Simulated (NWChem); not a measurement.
```tsv
	SMILES	formula	geometry optimised at
A	Br[Te]Br	TeBr2	PBE0/def2-SVP
B	[F][Pb][F]	PbF2, singlet	PBE0/def2-SVP
C	[Br][Ba][Br]	BaBr2	PBE0/def2-SVP
D	[Br][Cd][Br]	CdBr2	PBE0/def2-SVP
```

Problem. Rank by vertical ionisation energy (ΔSCF), lowest first, as NWChem gives it at PBE0/def2-SVP; def2 core potentials past Kr.

Solution. A (8.60 eV), C (9.02 eV), D (10.34 eV), B (11.14 eV)
